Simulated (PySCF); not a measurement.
**How methods differ on the ionisation energy of Bh⁷⁴⁺**

Bh⁷⁴⁺ [Ar] 3d10 4s2 4p3 (4S) → Bh⁷⁵⁺ [Ar] 3d10 4s2 4p2 (3P), as a difference of total energies. All numbers are calculated (PySCF 2.14, the spin-free X2C one-electron Hamiltonian (Gaussian nucleus), in an uncontracted even-tempered set (17 s from 14 bohr⁻², ratio 2.5; 14 p from 19 bohr⁻², ratio 2.5; 7 d from 33 bohr⁻², ratio 2.5; 4 f from 85 bohr⁻², ratio 2.7; 4 g from 130 bohr⁻², ratio 2.7)). Correlated levels: outer shells: [Ne] frozen; virtual orbitals above 40 to 60 times the deepest correlated orbital energy dropped. The calculations carry no spin-orbit coupling.

```tsv
method	ionisation energy (eV)
UHF	6039.6
LDA	6040.4
PBE	6039.9
PBE0	6040.2
r2SCAN	6041.4
revPBE	6039.7
B3LYP	6040.8
MP2 (outer shells)	6040.9
SCS-MP2 (outer shells)	6040.5
```

Spin-orbit coupling is strong in these open shells (close to jj coupling). The scalar numbers leave it out and a first-order estimate fails, so it can dominate the gap to the real levels.

Breit and QED terms and the two-electron picture change are absent.

For comparison: 5830 ± 90 eV (theoretical estimate listed by NIST; NIST Atomic Spectra Database, ionization energies).
